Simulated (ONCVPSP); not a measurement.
# copper: ONCV pseudisation with PBE, scalar-relativistic reference atom.

| Quantity | Value |
| --- | --- |
| Element | Cu |
| Generator | ONCVPSP 4.0.1 |
| Type | optimised norm-conserving Vanderbilt (ONCV) |
| Functional | PBE |
| Relativity | scalar-relativistic |
| Frozen core | [Ar] |
| Valence charge | 11 |
| Reference configuration | 3d10 4s1 |
| Partial waves | 4s: rc 2.15 bohr, ncon 4, nbas 7, qcut 2.4 1/bohr, 1 projector; p scattering state at 0.02 Ha: rc 2.05 bohr, ncon 3, nbas 7, qcut 4.1 1/bohr, 2 projectors, debl 2.9 Ha; 3d: rc 1.20 bohr, ncon 4, nbas 9, qcut 10.5 1/bohr, 2 projectors, debl 2.4 Ha |
| Local potential | polynomial inside 0.95 bohr (lpopt 3, dvloc0 3 Ha) |
| Core correction | polynomial model core, fcfact 0.25 |

All-electron outer shells of the reference configuration (PBE, scalar-relativistic, ld1.x):

```csv
shell,level (eV),outermost node (bohr),outermost maximum (bohr)
3p,-72.14,0.26,0.62
3d,-5.04,–,0.60
4s,-4.61,0.89,2.27
```

**Question.** Estimate the cutoffs (Ha) at which the residual kinetic energy of the hardest occupied pseudo-wave falls to 1 and 0.1 mHa per electron.

**Answer.** 55 Ha and 200 Ha.

**Question.** Does the potential have ghost states?

**Answer.** Ghosts flagged at negative energy: s at -27.4 eV; GHOST(+) flagged for p at 132.3 eV. A true bound ghost makes a file unfit for plane-wave use.

**Question.** Which valence shell sets the plane-wave cutoff?

**Answer.** 3d: 55 Ha for 1 mHa per electron, against 13 Ha for 4s.

Its largest configuration-test error is -80 meV (3d9 4s1 4p1). 1 of 4 tests not solved or not reliable.

Cost: the ONCVPSP run behind this took 3.4 s on one thread (processor not recorded).
